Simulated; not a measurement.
Results of a calculation; reference values are marked as such.
Species: N+. Configuration: [He] 2s2 2p2. Level of theory: scalar-relativistic Kohn-Sham, PBE, spin-polarised, spherical densities, point nucleus; open shells are filled with parallel spins first (a radial shooting solver on a logarithmic mesh with Libxc functionals).

Unscreened Slater integrals over Kohn-Sham orbitals (hartree). They are taken over the spin-up orbitals.

F0(2p,2p): 0.73514
F2(2p,2p): 0.33631
F0(2p,2s): 0.73320
G1(2p,2s): 0.44942
F0(2p,1s): 1.0443
G1(2p,1s): 0.11375
F0(2s,2s): 0.73648
F0(2s,1s): 1.0407
G0(2s,1s): 0.078666
F0(1s,1s): 4.1021

Derived for the open shells (J is the average intra-shell exchange parameter used in DFT+U). 2p: J = F2/5 = 0.06726 hartree; in LS coupling 1D lies 6 F2/25 = 0.08071 hartree above 3P.

Time and hardware: the run behind this needed 0.06 s of wall time on one thread (processor not recorded).
